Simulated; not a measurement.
The numbers below are computed, except where a source is named.
Q: Code: a radial shooting solver on a logarithmic mesh with Libxc functionals. Model: scalar-relativistic Kohn-Sham, PBE, spin-unpolarised, spherical densities, finite nucleus; Fermi nuclear charge, rms radius of each element as measured or else 0.836 A^(1/3) + 0.57 fm. Response by self-consistent Sternheimer equations with the Hartree and adiabatic LDA kernel, the relativistic mass of each level held fixed and spin-orbit coupling left out. For heavy and open-shell atoms this level of theory can miss by tens of per cent. Rank Cl+, Eu+, Tb, Db3+, Lr2+ (NIST ground configurations) by static dipole polarisability, largest first.

A: Tb 160.4, Eu+ 76.26, Lr2+ 23.72, Db3+ 10.63, Cl+ 8.899 bohr^3.

Timing: 5 timed runs behind this took 0.28 to 1.2 s of wall time each (median 0.92 s), on one thread (processor not recorded).
